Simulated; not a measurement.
Born–Oppenheimer molecular dynamics of CH11AlN2 (15 atoms, charge 0, multiplicity 1). It starts from a rough guess of a transition structure, not a stationary point.

These are results of UKS PBE0-D4/STO-3G, not measurements.

```json
{"ensemble": "NVE (velocity Verlet)", "time step": "0.5 fs", "steps asked": "150", "starting velocities drawn for": "100 K", "seed": "64662"}
```

First frame:

```xyz
15
Properties=species:S:1:pos:R:3
Al -0.972 -0.091 -0.603
C 0.757 -1.585 -0.770
H -1.348 -0.124 -2.098
H -2.036 -0.540 0.431
H 0.044 1.251 0.855
N -0.501 2.036 -0.088
H 0.527 -0.740 0.320
N 0.485 0.096 1.378
H 0.034 -2.368 -1.012
H 1.085 -1.146 -1.716
H 1.624 -2.086 -0.338
H -1.237 2.622 0.282
H 0.197 2.626 -0.519
H -0.092 -0.174 2.167
H 1.433 0.223 1.710
```

Q: How far do the bonds stretch over the last three quarters of this one trajectory? (Pairs bonded in most of those frames.)

A: 
```tsv
bond	mean (Å)	spread (Å)	shortest	longest
Al1–C2	1.954	0.077	1.83	2.09
Al1–H3	1.507	0.034	1.46	1.56
Al1–H4	1.508	0.043	1.45	1.57
Al1–N6	2.053	0.179	1.76	2.25
C2–H9	1.100	0.019	1.07	1.13
C2–H10	1.096	0.008	1.08	1.11
C2–H11	1.100	0.021	1.06	1.13
H5–N6	1.111	0.062	0.99	1.20
N6–H12	1.048	0.030	1.00	1.10
N6–H13	1.048	0.023	1.01	1.09
H7–N8	1.062	0.049	0.98	1.18
N8–H14	1.053	0.037	0.98	1.13
N8–H15	1.055	0.031	1.00	1.12
```

Mean temperature of the second half: 1343 K. The conserved energy stayed within 0.6 meV per atom of its start (net change -0.26 meV per atom), so the integration is sound. The system heated up, since it started high on the potential surface and ran downhill. A run of 0.075 ps of so small a system gives no equilibrium averages. The orbitals stay closed-shell, which can raise the energy where a bond breaks towards radicals; this wasn't checked here. Limits of this set-up: minimal basis.

Run time: 9.4 min on 1 CPU thread of a shared host.
